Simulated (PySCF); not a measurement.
A series of related molecules.

All values: PBE0/def2-SVPD (PySCF) at GFN2-xTB geometries, gas phase, one conformer each. Core orbitals are frozen in the response; Δα² is half the sum of the squared differences of the principal polarisabilities.

Question: Rank by HOMO energy, lowest first.
A. `NC(=O)[SiH2]N[SiH3]`
B. `[SiH3]N[SiH2]N[SiH3]`
C. `NC[SiH2]N[SiH3]`
D. `[SiH3]N[SiH2]C(Cl)(Cl)Cl`

Answer: D (-7.81 eV), B (-7.44 eV), A (-7.30 eV), C (-7.00 eV).

Question: Rank by polarisability anisotropy Δα, highest first.
A. `[CH3:1][O:2][CH2:3][SiH2:4][NH:5][SiH3:6]` with C1–O2–C3–Si4 -73°, O2–C3–Si4–N5 -38°, C3–Si4–N5–Si6 2°
B. `[SiH3:1][NH:2][SiH2:3][NH:4][SiH3:5]` with Si1–N2–Si3–N4 174°, N2–Si3–N4–Si5 174°
C. `[SiH3:1][NH:2][SiH2:3][C:4]([Cl:5])([Cl:6])[Cl:7]` with Si1–N2–Si3–C4 175°

Answer: B (4.92 Å³), C (3.35 Å³), A (2.17 Å³).

All values together:

```json
{"SMILES": "[SiH3]N[SiH2]N[SiH3]", "formula": "H10N2Si3", "μ (D)": "1.15", "HOMO (eV)": "-7.44", "LUMO (eV)": "-0.07", "α (Å³)": "13.96", "Δα (Å³)": "4.92", "electrons": "66", "α per electron (Å³)": "0.211"}
{"SMILES": "COC[SiH2]N[SiH3]", "formula": "C2H11NOSi2", "μ (D)": "1.31", "HOMO (eV)": "-7.22", "LUMO (eV)": "0.13", "α (Å³)": "13.20", "Δα (Å³)": "2.17", "electrons": "66", "α per electron (Å³)": "0.200"}
{"SMILES": "NC(=O)[SiH2]N[SiH3]", "formula": "CH8N2OSi2", "μ (D)": "2.97", "HOMO (eV)": "-7.30", "LUMO (eV)": "-0.33", "α (Å³)": "12.65", "Δα (Å³)": "4.87", "electrons": "64", "α per electron (Å³)": "0.198"}
{"SMILES": "NC[SiH2]N[SiH3]", "formula": "CH10N2Si2", "μ (D)": "1.92", "HOMO (eV)": "-7.00", "LUMO (eV)": "0.19", "α (Å³)": "12.27", "Δα (Å³)": "3.17", "electrons": "58", "α per electron (Å³)": "0.212"}
{"SMILES": "[SiH3]N[SiH2]C(Cl)(Cl)Cl", "formula": "CH6Cl3NSi2", "μ (D)": "1.91", "HOMO (eV)": "-7.81", "LUMO (eV)": "-0.91", "α (Å³)": "16.78", "Δα (Å³)": "3.35", "electrons": "98", "α per electron (Å³)": "0.171"}
```

Conformers: `[SiH3:1][NH:2][SiH2:3][NH:4][SiH3:5]` with Si1–N2–Si3–N4 174°, N2–Si3–N4–Si5 174°; `[CH3:1][O:2][CH2:3][SiH2:4][NH:5][SiH3:6]` with C1–O2–C3–Si4 -73°, O2–C3–Si4–N5 -38°, C3–Si4–N5–Si6 2°; `[NH2:1][C:2](=[O:3])[SiH2:4][NH:5][SiH3:6]` with H–N1–C2–O3 0° and 180°, N1–C2–Si4–N5 180°, C2–Si4–N5–Si6 180°; `[NH2:1][CH2:2][SiH2:3][NH:4][SiH3:5]` with H–N1–C2–Si3 -62° and 180°, N1–C2–Si3–N4 -41°, C2–Si3–N4–Si5 -169°; `[SiH3:1][NH:2][SiH2:3][C:4]([Cl:5])([Cl:6])[Cl:7]` with Si1–N2–Si3–C4 175°.

Cost: 5 timed runs behind this (TDDFT PBE0/def2-SVPD; inputs of 13 to 17 atoms) took 44 to 88 s of wall time each (median 46 s), on one thread of Arm Neoverse N1 or Intel Xeon Platinum 8488C. The hosts were shared with other jobs.
